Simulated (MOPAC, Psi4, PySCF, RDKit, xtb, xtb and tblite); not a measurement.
Two geometries of SMILES c1c([SiH2][SiH2][SiH3])scc1, relaxed at GFN2-xTB with one dihedral held; other torsions can differ between them too.

Structure A

```
18

Si    -2.5462     1.4434    -0.9370
Si    -2.2778    -0.7553    -0.2527
Si    -0.6112    -1.1768     1.2998
C      0.9726    -0.3541     0.7181
C      1.2021     0.3793    -0.4091
C      2.5278     0.8482    -0.5279
C      3.3046     0.4636     0.5169
S      2.4264    -0.4745     1.6566
H     -2.0182     1.6798    -2.2848
H     -3.9411     1.8874    -0.9663
H     -1.8300     2.3657    -0.0497
H     -2.0820    -1.6166    -1.4317
H     -3.5394    -1.2574     0.3160
H     -0.9034    -0.6245     2.6320
H     -0.2810    -2.5910     1.5303
H      0.4374     0.5812    -1.1407
H      2.8835     1.4422    -1.3512
H      4.3416     0.6716     0.6918
```

Structure B

```
18

Si    -1.9153     0.3952    -1.7651
Si    -2.4556    -0.5175     0.2972
Si    -0.6387    -0.9126     1.6912
C      0.8729    -0.1035     0.9268
C      2.0125    -0.6759     0.4465
C      2.9136     0.2405    -0.1374
C      2.4470     1.5140    -0.1044
S      0.9025     1.6103     0.6432
H     -2.8608     0.0517    -2.8301
H     -1.8472     1.8570    -1.7230
H     -0.6005    -0.0780    -2.2121
H     -3.2003    -1.7778     0.1300
H     -3.4187     0.3436     1.0042
H     -0.7682    -0.3592     3.0466
H     -0.2590    -2.3218     1.8577
H      2.2007    -1.7330     0.5146
H      3.8626    -0.0370    -0.5616
H      2.9125     2.4088    -0.4675
```

Task: Which is lower in energy at the level PBE0-D3(BJ)/def2-SVP // GFN2-xTB run with Psi4, and by how much?

Result: B is lower, by 3.01 kJ/mol (dihedral Si2–Si3–C4–S8: 180° in A, 60° in B).

E(B) − E(A) in kJ/mol at the other levels, on the same two geometries: GFN2-xTB (xtb and tblite) -2.03; MMFF94 // GFN2-xTB (RDKit) -12.02; PBE0/def2-SVP // GFN2-xTB (Psi4) -1.06; PBE/def2-SVP // GFN2-xTB (Psi4) -0.90; PBE-D3(BJ)/def2-SVP // GFN2-xTB (Psi4) -2.60; UFF // GFN2-xTB (RDKit) 0.76; PM7, restricted, heats of formation // GFN2-xTB (MOPAC) -14.66; PM6, restricted, heats of formation // GFN2-xTB (MOPAC) -3.91; GFN1-xTB // GFN2-xTB (xtb) 0.34; restricted B3LYP/6-31G*, spherical d, density fitting // GFN2-xTB (PySCF) 1.26; restricted B3LYP/6-311+G**, spherical d, density fitting // GFN2-xTB (PySCF) 0.01; restricted BP86/6-31G*, spherical d, density fitting // GFN2-xTB (PySCF) 1.14; restricted LDA (SVWN5)/6-31G*, spherical d, density fitting // GFN2-xTB (PySCF) 0.15.
